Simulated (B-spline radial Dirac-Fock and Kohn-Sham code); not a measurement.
# Elastic scattering of 2.77 keV electrons by the free plutonium atom

Calculated with an atomic code on a B-spline grid, using relativistic (Dirac) partial waves in the static field of the Dirac-Fock atom with Furness-McCarthy exchange, without polarisation or absorption potentials.

The run's input, task.json:

```json
{"items": [{
  "Z": 94,
  "q": 0,
  "cfg": [[1, 0, 2], [2, 0, 2], [2, 1, 6], [3, 0, 2], [3, 1, 6], [3, 2, 10], [4, 0, 2], [4, 1, 6], [4, 2, 10], [4, 3, 14], [5, 0, 2], [5, 1, 6], [5, 2, 10], [5, 3, 6], [6, 0, 2], [6, 1, 6], [7, 0, 2]],
  "A": 244,
  "rrms": 5.8948,
  "do": "elastic",
  "energies": [[2770.0, 0]],
  "theta": [5, 10, 15, 20, 25, 30, 35, 40, 45, 50, 55, 60, 65, 70, 75, 80, 85, 90, 95, 100, 105, 110, 115, 120, 125, 130, 135, 140, 145, 150, 155, 160, 165, 170, 175]
}]}
```

Run with: `python xray2_run.py task.json out`

```tsv
θ (°)	dσ/dΩ (Å²/sr)	Sherman function
5	19.0	0.000
10	3.05	0.002
15	0.946	0.006
20	0.431	0.006
25	0.235	-0.005
30	0.143	-0.026
35	0.0931	-0.044
40	0.0659	-0.041
45	0.0500	-0.007
50	0.0397	0.047
55	0.0319	0.104
60	0.0254	0.144
65	0.0197	0.149
70	0.0149	0.099
75	0.0113	-0.021
80	0.00937	-0.190
85	0.00914	-0.303
90	0.0105	-0.286
95	0.0129	-0.193
100	0.0156	-0.089
105	0.0174	0.002
110	0.0176	0.082
115	0.0156	0.161
120	0.0117	0.255
125	0.00691	0.398
130	0.00269	0.658
135	0.00109	0.198
140	0.00398	-0.422
145	0.0127	-0.283
150	0.0276	-0.189
155	0.0477	-0.130
160	0.0709	-0.091
165	0.0941	-0.062
170	0.114	-0.039
175	0.127	-0.019
```

The total elastic cross section is 2.41 Å², the first transport cross section 0.292 Å² and the second, weighted with (3/2) sin²θ, 0.301 Å². The mean deflection is ⟨1 − cos θ⟩ = 0.121, and 5.1 % of the collisions scatter beyond 90°.

On this grid of angles the cross section has minima near 85°, 135°.

Phase shifts modulo π (rad) for κ = −1 to −5: 0.761, -1.373, -0.046, 1.468, 0.181.
